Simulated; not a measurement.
Values are calculated unless marked as measured or tabulated.
Pa IV, 88 electrons, occupied as [Rn] 5f2. Level of theory: scalar-relativistic Kohn-Sham, r2SCAN, spin-polarised, spherical densities, finite nucleus; open shells are filled with parallel spins first (spin-orbit coupling, left out, can overturn this in heavy ions); meta-GGA in the generalised Kohn-Sham scheme; Fermi nuclear charge, rms radius 5.6995 fm (a radial shooting solver on a logarithmic mesh with Libxc functionals).

Unscreened Slater integrals over Kohn-Sham orbitals (hartree). They are taken over the spin-up orbitals.

integral      value
F0(5f,5f)   0.61805
F2(5f,5f)   0.30432
F4(5f,5f)   0.19666
F6(5f,5f)   0.14352
F0(5f,6p)   0.53716
F2(5f,6p)   0.25366
G2(5f,6p)   0.18726
G4(5f,6p)   0.13573
F0(5f,6s)   0.60217
G3(5f,6s)   0.20551
F0(5f,5d)   0.74383
F2(5f,5d)   0.33704
F4(5f,5d)   0.21213
G1(5f,5d)   0.38731
G3(5f,5d)   0.23758
G5(5f,5d)   0.16883
F0(6p,6p)   0.49536
F2(6p,6p)   0.27243
F0(6p,6s)   0.53644
G1(6p,6s)   0.33931
F0(6p,5d)   0.60173
F2(6p,5d)   0.20344
G1(6p,5d)  0.062123
G3(6p,5d)  0.058950
F0(6s,6s)   0.59583
F0(6s,5d)   0.70090
G2(6s,5d)   0.12293
F0(5d,5d)   0.99007
F2(5d,5d)   0.52503
F4(5d,5d)   0.35713

Derived for the open shells (J is the average intra-shell exchange parameter used in DFT+U). 5f: F4/F2 = 0.646, F6/F2 = 0.472, J = (286 F2 + 195 F4 + 250 F6)/6435 = 0.02506 hartree.

The calculation behind this needed 0.38 s of wall time on one thread (processor not recorded).
